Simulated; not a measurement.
All-electron atom: the rutherfordium ion Rf10+ in [Rn] 5f8 (the NIST ground configuration).

All-electron calculation, scalar-relativistic Kohn-Sham, PBE, spin-polarised, spherical densities, finite nucleus; open shells are filled with parallel spins first (spin-orbit coupling, left out, can overturn this in heavy ions); Fermi nuclear charge, rms radius 5.95 fm (estimated from 0.836 A^(1/3) + 0.57 fm). Program: a radial shooting solver on a logarithmic mesh with Libxc functionals.

Energy parts (eV):
| part | energy |
|---|---|
| total | -1045795.28 |
| kinetic | 1308247.91 |
| electron-nucleus | -2702323.94 |
| Hartree | 364204.48 |
| exchange-correlation | -15923.74 |

Orbitals (lengths in bohr, moments of r in powers of bohr; <r^-3> diverges for s and p1/2; r(max) is where P^2 peaks):
| orbital | occ. | eigenvalue (eV) | <r^2> | r(max) | <r^-3> | <1/r> |
|---|---|---|---|---|---|---|
| 1s down | 1 | -157827.8 | 0.0001812 | 0.006353 | - | 156.3 |
| 1s up | 1 | -157827.8 | 0.0001812 | 0.006353 | - | 156.3 |
| 2s up | 1 | -31164.07 | 0.002660 | 0.03947 | - | 36.92 |
| 2s down | 1 | -31164.02 | 0.002660 | 0.03947 | - | 36.92 |
| 2p up | 3 | -24596.93 | 0.002577 | 0.03521 | 81650 | 28.35 |
| 2p down | 3 | -24596.88 | 0.002577 | 0.03521 | 81650 | 28.35 |
| 3s up | 1 | -8306.162 | 0.01713 | 0.1129 | - | 13.39 |
| 3s down | 1 | -8304.811 | 0.01713 | 0.1129 | - | 13.40 |
| 3p up | 3 | -6531.396 | 0.01949 | 0.1191 | 20810 | 11.05 |
| 3p down | 3 | -6529.926 | 0.01949 | 0.1190 | 20810 | 11.05 |
| 3d up | 5 | -5277.302 | 0.01645 | 0.09805 | 2027 | 10.07 |
| 3d down | 5 | -5276.127 | 0.01645 | 0.09804 | 2028 | 10.07 |
| 4s up | 1 | -2398.247 | 0.07711 | 0.2502 | - | 5.878 |
| 4s down | 1 | -2397.405 | 0.07712 | 0.2503 | - | 5.876 |
| 4p up | 3 | -1821.296 | 0.09377 | 0.2738 | 5839 | 4.966 |
| 4p down | 3 | -1820.608 | 0.09375 | 0.2739 | 5837 | 4.966 |
| 4d up | 5 | -1343.258 | 0.1011 | 0.2762 | 530.7 | 4.470 |
| 4d down | 5 | -1342.469 | 0.1011 | 0.2763 | 530.6 | 4.470 |
| 4f up | 7 | -873.2799 | 0.09377 | 0.2347 | 123.7 | 4.128 |
| 4f down | 7 | -871.9995 | 0.09368 | 0.2348 | 123.6 | 4.128 |
| 5s up | 1 | -707.3869 | 0.3060 | 0.5046 | - | 2.753 |
| 5s down | 1 | -703.5298 | 0.3049 | 0.5039 | - | 2.762 |
| 5p up | 3 | -518.5692 | 0.3960 | 0.5679 | 1587 | 2.323 |
| 5p down | 3 | -513.8073 | 0.3947 | 0.5668 | 1598 | 2.330 |
| 5d up | 5 | -348.7209 | 0.5104 | 0.6266 | 126.5 | 1.988 |
| 5d down | 5 | -343.5342 | 0.5102 | 0.6253 | 127.1 | 1.991 |
| 6s up | 1 | -236.6349 | 1.219 | 1.002 | - | 1.293 |
| 6s down | 1 | -232.9523 | 1.236 | 1.006 | - | 1.281 |
| 5f up | 7 | -188.5357 | 0.7629 | 0.7103 | 20.97 | 1.584 |
| 5f down | 1 | -183.5295 | 0.7742 | 0.7096 | 20.83 | 1.577 |
| 6p up | 3 | -180.8380 | 1.683 | 1.169 | 377.8 | 1.071 |
| 6p down | 3 | -178.2990 | 1.711 | 1.177 | 366.2 | 1.059 |

The highest occupied level is 6p down at -178.30 eV. The electron density at the nucleus is 1.951e+07 e/bohr^3 (large components only).

Cost: the run behind this took 0.32 s (wall time) on one thread (processor not recorded).
